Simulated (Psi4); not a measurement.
H₂Al₂F₄O₂, singlet, geometry from GFN2-xTB (such geometries of metal compounds can be far from the true shape), with bond 9-2 at 1.8 times its length; HF/STO-3G (Psi4).

Psi4 was given this input:
```
memory 2 GB

molecule mol {
0 1
  Al    1.321330    0.151551   -0.004336
  Al   -1.321330   -0.151551    0.004336
  O    -0.139225    1.213896    0.001075
  H    -0.248175    2.163820    0.001916
  F     2.102528    0.239878    1.431257
  F     2.092924    0.241323   -1.445024
  O     0.139225   -1.213896   -0.001075
  H     0.248175   -2.163820   -0.001916
  F    -2.710199   -0.313141    2.597574
  F    -2.102528   -0.239878   -1.431257
}

set basis sto-3g
set reference rhf
set stability_analysis check
set scf_type pk

energy('scf')
print_variables()
```

What does Psi4 print? Leave out banner, timings and long lists.


```
   => Loading Basis Set <=

    Name: STO-3G
    Role: ORBITAL
    Keyword: BASIS

         ---------------------------------------------------------
                                   SCF
               by Justin Turney, Rob Parrish, Andy Simmonett
                          and Daniel G. A. Smith
                              RHF Reference
         ---------------------------------------------------------

  ==> Geometry <==

    Molecular point group: c1
    Full point group: C1

    Geometry (in Angstrom), charge = 0, multiplicity = 1:

       Center              X                  Y                   Z               Mass
    ------------   -----------------  -----------------  -----------------  -----------------
         AL           1.392854055718     0.159872598370    -0.137882718105    26.981538530000
         AL          -1.249805944282    -0.143229401630    -0.129210718105    26.981538530000
         O           -0.067700944282     1.222217598370    -0.132471718105    15.994914619570
         H           -0.176650944282     2.172141598370    -0.131630718105     1.007825032230
         F            2.174052055718     0.248199598370     1.297710281895    18.998403162730
         F            2.164448055718     0.249644598370    -1.578570718105    18.998403162730
         O            0.210749055718    -1.205574401630    -0.134621718105    15.994914619570
         H            0.319699055718    -2.155498401630    -0.135462718105     1.007825032230
         F           -2.638674944282    -0.304819401630     2.464027281895    18.998403162730
         F           -2.031003944282    -0.231556401630    -1.564803718105    18.998403162730

  Running in c1 symmetry.

  Rotational constants: A =      0.06051  B =      0.02961  C =      0.02299 [cm^-1]
  Rotational constants: A =   1814.19135  B =    887.65900  C =    689.21401 [MHz]
  Nuclear repulsion =  558.785821286396072

  Charge       = 0
  Multiplicity = 1
  Electrons    = 80
  Nalpha       = 40
  Nbeta        = 40

  ==> Algorithm <==

  SCF Algorithm Type is PK.
  DIIS enabled.
  MOM disabled.
  Fractional occupation disabled.
  Guess Type is SAD.
  Energy threshold   = 1.00e-06
  Density threshold  = 1.00e-06
  Integral threshold = 1.00e-12

  ==> Primary Basis <==

  Basis Set: STO-3G
    Blend: STO-3G
    Number of shells: 30
    Number of basis functions: 50
    Number of Cartesian functions: 50
    Spherical Harmonics?: true
    Max angular momentum: 1

  ==> Integral Setup <==

[...]
	Constructing frozen core operators
	Starting first half-transformation.
	Sorting half-transformed integrals.
	First half integral transformation complete.
	Starting second half-transformation.
	Two-electron integral transformation complete.
	Starting first half-transformation.
	Sorting half-transformed integrals.
	First half integral transformation complete.
	Starting second half-transformation.
	Two-electron integral transformation complete.
    Lowest singlet (RHF->RHF) stability eigenvalues:
       A 0.060941         A 0.061097         A 0.322637         A 0.327845
       A 0.361012

    Lowest triplet (RHF->UHF) stability eigenvalues:
       A -0.352893        A -0.005710        A -0.005557        A 0.219778
       A 0.278105

  ==> Post-Iterations <==

    Orbital Energies [Eh]
    ---------------------

    Doubly Occupied:

[...]
      40A     -0.117083

    Virtual:

[...]
      50A      0.782388

    Final Occupation by Irrep:
              A
    DOCC [    40 ]
    NA   [    40 ]
    NB   [    40 ]

  @RHF Final Energy: -1019.11828247996300

   => Energetics <=

    Nuclear Repulsion Energy =            558.7858212863960716
    One-Electron Energy =               -2551.0954120510295979
    Two-Electron Energy =                 973.1913082846704128
    Total Energy =                      -1019.1182824799629998

Computation Completed

Properties will be evaluated at   0.000000,   0.000000,   0.000000 [a0]

Properties computed using the SCF density matrix

 Multipole Moments:

 ------------------------------------------------------------------------------------
     Multipole            Electronic (a.u.)      Nuclear  (a.u.)        Total (a.u.)
 ------------------------------------------------------------------------------------

 L = 1.  Multiply by 2.5417464519 to convert [e a0] to [Debye]
 Dipole X            :          0.3012846            0.3145439            0.6158285
 Dipole Y            :          0.0348890            0.0365962            0.0714852
 Dipole Z            :         -0.3768820           -0.5873032           -0.9641852
 Magnitude           :                                                    1.1463018

 ------------------------------------------------------------------------------------

  Variable Map:
  ----------------------------------------------------------------------------
[...]
  Array Variable Map:
  ----------------------------------------------------------------------------
[...]
[...]
```
